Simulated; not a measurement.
The structure below was handed to an optimiser as a first guess. TaO2(OH), start shape: T-shaped.

```xyz
5

Ta    -0.2348     0.0000    -0.5839
O     -0.2348     0.0000     1.6975
H     -1.1140     0.0000     2.1075
O     -0.2348     0.0000    -2.6372
O      1.8185     0.0000    -0.5839
```
Charge 0, spin multiplicity 1.

Calculation: B3LYP (VWN5)-D3(BJ)/def2-TZVP with def2 ECPs, restricted.

After 12 energy evaluations the energy has fallen by 124.7 kcal/mol and the intended bonds are there, in a shape that is trigonal planar. The end point (Cs): first-order saddle, 148i cm⁻¹. The lowest imaginary mode moves mainly H3, O4, O5. The symmetry of the start probably held the run here.
Followed downhill from there, the structure relaxes by a further 7.39 kcal/mol and now the bonds are those of the previous point, in a shape that is pyramidal, angles summing to 326° (now against before: sorted bond angles differing by up to 16°; H–O–Ta–O torsions 2/116° against 0/180°). The end point (C1): minimum.

Final distances Ta1–O2 1.927 Å, Ta1–O4 1.747 Å, Ta1–O5 1.749 Å; angles at Ta1 108, 109, 110°.

Spin–orbit coupling is left out, which matters for heavy atoms. Bonds are judged by distance (1.2 times the sum of covalent radii, 1.32 for bridging hydrogen, 1.5 where pieces are held stiffly; atoms across a flat four-ring of two O, N, S or halogen bridges, and doubly bridged s-block atoms, are not joined).
